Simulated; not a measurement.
The antimony ion Sb26+, configuration [Ne] 3p6 3d7 4s2 (not the ground configuration). Calculated with a radial shooting solver on a logarithmic mesh with Libxc functionals: scalar-relativistic Kohn-Sham, PBE, spin-polarised, spherical densities, point nucleus; open shells are filled with parallel spins first (spin-orbit coupling, left out, can overturn this in heavy ions).

Normalised radial functions P(r) = r R(r), r in bohr:

```
   r/bohr * 2p down, o 4s down (the largest magnitude, 2.99, reaches the edge; | marks zero, & curves that meet)
 0.002031                             *o
  0.00229                             *o
 0.002582                             * o
 0.002911                             * o
 0.003283                             * o
 0.003701                             * o
 0.004173                             |*o
 0.004705                             |*o
 0.005305                             |* o
 0.005981                             |* o
 0.006798                             |* o
 0.007665                             | *o
 0.008642                             | *o
 0.009744                             |  &
  0.01099                             |  *o
  0.01239                             |   &
  0.01397                             |   o*
  0.01575                             |   o *
  0.01775                             |  o   *
  0.02002                             |  o    *
  0.02257                             |  o     *
  0.02565                             | o        *
  0.02892                             |o           *
  0.03261                             |o             *
  0.03677                             o                *
  0.04146                            o|                  *
  0.04674                           o |                    *
   0.0527                         o   |                      *
  0.05942                        o    |                        *
    0.067                        o    |                         *
  0.07554                       o     |                          *
  0.08585                       o     |                          *
   0.0968                        o    |                         *
   0.1091                         o   |                        *
   0.1231                           o |                      *
   0.1387                             o                   *
   0.1564                             | o              *
   0.1764                             |    o        *
   0.1989                             |      o   *
   0.2242                             |       &
   0.2528                             |    *  o
    0.285                             |  *   o
    0.324                             | * o
   0.3653                             o*
   0.4118                         o   *
   0.4643                    o        *
   0.5236                 o           *
   0.5903               o             *
   0.6656               o             *
   0.7504                 o           *
   0.8461                    o        *
    0.954                      o      *
    1.084                         o   *
    1.222                           o *
    1.378                            o*
    1.554                             &
    1.752                             &
    1.976                             &
```

2p down: eigenvalue -5194.4 eV, 0 radial nodes, <r> = 0.106 bohr, 90 % of the charge inside 0.173 bohr. 4s down: eigenvalue -863.93 eV, 3 radial nodes at r = 0.0353, 0.139, 0.367 bohr, <r> = 0.635 bohr, 90 % of the charge inside 0.896 bohr.

Time and hardware: the run behind this needed 0.13 s of wall time on one thread (processor not recorded).
